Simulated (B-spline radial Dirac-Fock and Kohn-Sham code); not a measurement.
Am: non-radiative channels of the 2s vacancy

System: the free americium atom, [Rn] 5f7 7s2.

The run's input, task.json:

```json
{"items": [{
  "Z": 95,
  "q": 0,
  "cfg": [[1, 0, 2], [2, 0, 2], [2, 1, 6], [3, 0, 2], [3, 1, 6], [3, 2, 10], [4, 0, 2], [4, 1, 6], [4, 2, 10], [4, 3, 14], [5, 0, 2], [5, 1, 6], [5, 2, 10], [5, 3, 7], [6, 0, 2], [6, 1, 6], [7, 0, 2]],
  "A": 243,
  "rrms": 5.9048,
  "do": ["binding", "quiet", "decay"],
  "holes": ["K", "L1", "L2", "L3", "M1", "M2", "M3", "M4", "M5", "N1", "N2", "N3", "N4", "N5", "N6", "N7"]
}]}
```

Command: `python xray_run.py task.json out`

Level of theory: a relativistic independent-particle model: LDA orbitals of the hole state, radiative multipoles to third order, Auger rates from the Coulomb interaction with a continuum orbital, Dirac-Fock energies; a radial finite-basis atomic code. Kinetic energies are configuration averages from the vacuum level; the two-hole energies are estimated from single-hole states.

| transition | kinetic energy (eV) | width (meV) | share (%) |
| --- | --- | --- | --- |
| L1-L2N6 | 355.7 | 200 | 1.4 |
| L1-L2N7 | 369.6 | 268 | 1.9 |
| L1-L3M3 | 473.8 | 438 | 3.2 |
| L1-L3M4 | 1061.0 | 3420 | 24.7 |
| L1-L3M5 | 1278.1 | 4130 | 29.9 |
| L1-L3N1 | 3619.1 | 252 | 1.8 |
| L1-L3N4 | 4362.4 | 537 | 3.9 |
| L1-L3N5 | 4416.3 | 629 | 4.6 |
| L1-L3N6 | 4795.7 | 343 | 2.5 |
| L1-L3N7 | 4809.8 | 410 | 3.0 |
| L1-L3O5 | 5168.3 | 120 | 0.9 |
| L1-M1M2 | 11839.2 | 177 | 1.3 |
| L1-M1M3 | 12887.4 | 249 | 1.8 |
| L1-M1M4 | 13478.4 | 181 | 1.3 |
| L1-M1M5 | 13685.4 | 213 | 1.5 |
| L1-M4M5 | 15715.4 | 286 | 2.1 |

Coster-Kronig rates are the weakest part of this model and often come out 1.5 to 2.5 times too large. The listed channels hold 86 % of the non-radiative rate. Summed by principal shells, of 13.8 eV in all: LLM 57.8 %, LLN 20.7 %, LMM 10.2 %, LLO 4.5 %, LMN 4.5 %, LMO 0.9 %.

Values without a named source are computed, but for edge energies of neutral atoms, which are taken from tables.
